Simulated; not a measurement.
Consider the formal hydrolysis of the Al–F bond: `C[CH2][Al]([F])[Cl]` + H₂O → `C[CH2][Al]([OH])[Cl]` + H–F.

Isolated molecules relaxed with PBE0-D4/def2-TZVP; ΔE leaves out vibrations. CCSD(T)/CBS adds triple-zeta CCSD(T) − MP2 to the extrapolated MP2 energy (def2 sets, frozen cores). This one scheme is used for every species. DFT in def2-TZVPP. B3LYP here is the variant with VWN-RPA as its local correlation; programs differ in this. HSE06 is defined as in plane-wave codes. Each species was taken in one conformer, which may not be the lowest.

**Question.** Is it downhill or uphill in electronic energy at CCSD(T)/CBS, and by how much? (An estimate is asked.)

**Answer.** The program gave: Uphill: ΔE = +11.0 kcal/mol.

**Question.** What do these levels give: BLYP-D4, B97M-V, B3LYP-D4, ωB97X-V, PBE, HSE06, BHLYP, CCSD/def2-SVP, HF/def2-TZVPP, MP2/def2-TZVPP, HF/def2-QZVPP, SCS-MP2/def2-QZVPP? (An estimate is asked.)

**Answer.** The calculation gave: BLYP-D4 11.1, B97M-V 11.8, B3LYP-D4 11.0, ωB97X-V 11.1, PBE 11.0, HSE06 10.8, BHLYP 11.7, CCSD/def2-SVP 11.9, HF/def2-TZVPP 12.0, MP2/def2-TZVPP 10.1, HF/def2-QZVPP 12.5, SCS-MP2/def2-QZVPP 11.0 kcal/mol.

Largest T1 diagnostic among the species: 0.010.

At CCSD(T), def2-SVP lies +0.8 kcal/mol from the extrapolated value and def2-TZVPP −0.5 kcal/mol. In def2-TZVPP, CCSD(T) changes the Hartree–Fock value by −1.5 kcal/mol (the triples alone add −0.3 kcal/mol) and MP2 changes it by −1.9 kcal/mol. Leaving LDA and LC-ωPBE aside and taking each functional with its dispersion term where it has one, the values, not all of them listed here, spread over 1.4 kcal/mol, from revPBE-D4 to B97M-V. LDA lies −1.3 kcal/mol from PBE without D4.

Wall-clock times of runs on species here (2 to 11 atoms): revPBE-D4/def2-TZVPP single point (4 runs), 0.15 to 1.9 s each; CCSD(T)/def2-SVP single point (4 runs), 0.15 to 4.3 s each; B97M-V/def2-TZVPP single point (4 runs), 0.45 to 9 s each; PBE0-D4/def2-TZVP vibrational analysis (4 runs), 0.8 s to 2.5 min each. They ran on 2 to 4 threads of AMD EPYC 9R45 or Arm Neoverse V2 (where recorded). Some hosts were shared with other jobs. The program was a development build.
